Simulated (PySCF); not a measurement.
Positional isomers: thiophene fluoro+boryl. Gas-phase values, no solvent. One relaxed conformer stands for each flexible species; it need not be the lowest. Strings in code marks are SMILES.

These are PySCF with B3LYP-D3(BJ)/def2-TZVP // B3LYP-D3(BJ)/def2-SVP values and carry that method's errors. All candidates: neutral, multiplicity 1. B3LYP has the VWN-RPA correlation part, as in Gaussian. Excitations are Tamm–Dancoff values on a coarser integration grid. The basis has no diffuse functions, so Rydberg states are missing or too high.

```json
{
 "LUMO": "-2.28 eV",
 "S1 excitation (TDA)": "4.16 eV",
 "brightest of the four lowest singlets (TDA)": "5.24 eV"
}
```

Question: Identify which member has these values.
A. `Bc1ccc(F)s1`
B. `Bc1sccc1F`
C. `Bc1cscc1F`

Answer: C, `Bc1cscc1F`. The others give `Bc1sccc1F`: -2.35 eV, 4.57 eV, 5.04 eV; `Bc1ccc(F)s1`: -2.31 eV, 4.82 eV, 4.82 eV
